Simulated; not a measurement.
Values are calculated unless marked as measured or tabulated.
Ionisation ladder of caesium, from Cs to Cs21+. Each ion is in the ground configuration listed by NIST, and IE = E(next ion) - E(this ion). Code: a radial shooting solver on a logarithmic mesh with Libxc functionals. Model: Dirac Kohn-Sham, PBE, spin-unpolarised, spherical densities, point nucleus; open shells are shared between the two j in proportion to 2j + 1.

species      configuration  E (hartree)  IE, Delta-SCF (eV)  <r> HOMO (bohr)  IE, NIST (eV)       kind  error (eV)
Cs                [Xe] 6s1   -7790.2757               3.863             5.69          3.894       exp.      -0.031
Cs+                   [Xe]   -7790.1338              23.693             2.10         23.157       exp.      +0.536
Cs2+     [Kr] 4d10 5s2 5p5   -7789.2631              34.144             2.01         33.195  semi-emp.      +0.949
Cs3+     [Kr] 4d10 5s2 5p4   -7788.0083              45.220             1.94             43     theory      +2.220
Cs4+     [Kr] 4d10 5s2 5p3   -7786.3465              56.829             1.87             56     theory      +0.829
Cs5+     [Kr] 4d10 5s2 5p2   -7784.2581              68.894             1.82             69     theory      -0.206
Cs6+     [Kr] 4d10 5s2 5p1   -7781.7262              81.359             1.77             83     theory      -1.541
Cs7+         [Kr] 4d10 5s2   -7778.7364              111.82             1.55            110  semi-emp.        +1.7
Cs8+         [Kr] 4d10 5s1   -7774.6272              126.41             1.51          125.6  semi-emp.        +0.8
Cs9+             [Kr] 4d10   -7769.9816              210.72            0.816            213       exp.        -2.6
Cs10+             [Kr] 4d9   -7762.2378              237.28            0.800            233     theory        +4.3
Cs11+             [Kr] 4d8   -7753.5178              264.62            0.786            261     theory        +3.6
Cs12+             [Kr] 4d7   -7743.7932              292.70            0.772            289     theory        +3.7
Cs13+             [Kr] 4d6   -7733.0365              321.51            0.759            316     theory        +5.5
Cs14+             [Kr] 4d5   -7721.2214              351.01            0.747            352     theory        -1.0
Cs15+             [Kr] 4d4   -7708.3220              381.19            0.735            382     theory        -0.8
Cs16+             [Kr] 4d3   -7694.3134              412.03            0.724            413     theory        -1.0
Cs17+             [Kr] 4d2   -7679.1715              443.52            0.713            445     theory        -1.5
Cs18+             [Kr] 4d1   -7662.8725              475.62            0.702            476     theory        -0.4
Cs19+                 [Kr]   -7645.3938              604.68            0.671            597     theory        +7.7
Cs20+    [Ar] 3d10 4s2 4p5   -7623.1722              638.92            0.664            629     theory        +9.9
Cs21+    [Ar] 3d10 4s2 4p4   -7599.6924              673.52            0.658            666     theory        +7.5

Reference values: NIST Atomic Spectra Database (exp. = measured, semi-emp. = semi-empirical, theory = theoretical value adopted there). Errors are taken from the NIST values before rounding. The ionisation energy per charge of the ion left behind rises most, in proportion, at Cs+ ([Xe]), from 3.863 to 11.847 eV. Against the entries that are not theoretical the mean signed error is +0.9 % and the largest +2.9 %. Spin polarisation and multiplet splitting are left out, so open shells lie too high by an amount that depends on their filling. Sharing an open shell by 2j + 1 raises it above the true ground level by a part of the spin-orbit splitting, which enters the differences from NIST.

Beside tabulated values, note that spin-unpolarised runs miss the spin-polarisation part of the exchange energy of open shells.

Timing: 23 timed runs behind this took 0.14 to 5.8 s of wall time each (median 0.17 s), on one thread (processor not recorded).
